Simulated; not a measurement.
Results of a calculation; reference values are marked as such.
The protactinium ion Pa18+, 73 electrons, occupied as [Xe] 4f14 5d5.

Code: a radial shooting solver on a logarithmic mesh with Libxc functionals. Model: scalar-relativistic Kohn-Sham, LB94 model potential, spin-polarised, spherical densities, finite nucleus; open shells are filled with parallel spins first (spin-orbit coupling, left out, can overturn this in heavy ions); Fermi nuclear charge, rms radius 5.6995 fm.

Energy parts (hartree):
kinetic: 31758.8367
electron-nucleus: -67512.6470
Hartree: 9118.1877
(The LB94 potential has no energy functional, so no total or exchange-correlation energy is given.)

Orbitals (lengths in bohr, moments of r in powers of bohr):
| orbital | occ. | eigenvalue (hartree) | <r> |
|---|---|---|---|
| 1s down | 1 | -4175.324 | 0.01386 |
| 1s up | 1 | -4175.322 | 0.01386 |
| 2s up | 1 | -789.6352 | 0.05818 |
| 2s down | 1 | -789.6210 | 0.05818 |
| 2p up | 3 | -661.4014 | 0.05402 |
| 2p down | 3 | -661.3909 | 0.05402 |
| 3s up | 1 | -209.1533 | 0.1500 |
| 3s down | 1 | -209.1363 | 0.1500 |
| 3p up | 3 | -173.4357 | 0.1539 |
| 3p down | 3 | -173.4188 | 0.1539 |
| 3d up | 5 | -141.8133 | 0.1399 |
| 3d down | 5 | -141.7830 | 0.1399 |
| 4s up | 1 | -62.96592 | 0.3254 |
| 4s down | 1 | -62.92641 | 0.3256 |
| 4p up | 3 | -51.29649 | 0.3496 |
| 4p down | 3 | -51.26809 | 0.3499 |
| 4d up | 5 | -39.31942 | 0.3621 |
| 4d down | 5 | -39.29895 | 0.3625 |
| 4f up | 7 | -26.56620 | 0.3572 |
| 4f down | 7 | -26.55318 | 0.3576 |
| 5s up | 1 | -23.81140 | 0.6629 |
| 5s down | 1 | -23.80966 | 0.6604 |
| 5p up | 3 | -20.00671 | 0.7338 |
| 5p down | 3 | -19.96837 | 0.7304 |
| 5d up | 5 | -15.85892 | 0.8217 |
| 5d down | 0 | -15.78768 | 0.8178 |

The highest occupied level is 5d up at -431.54 eV. The density falls to 0.001 e/bohr^3 at r = 1.86 bohr. Spin moment in Bohr magnetons: 5. The electron density at the nucleus is 6.305e+06 e/bohr^3 (large components only).

Run time: the run behind this took 0.27 s of wall time on one thread (processor not recorded).
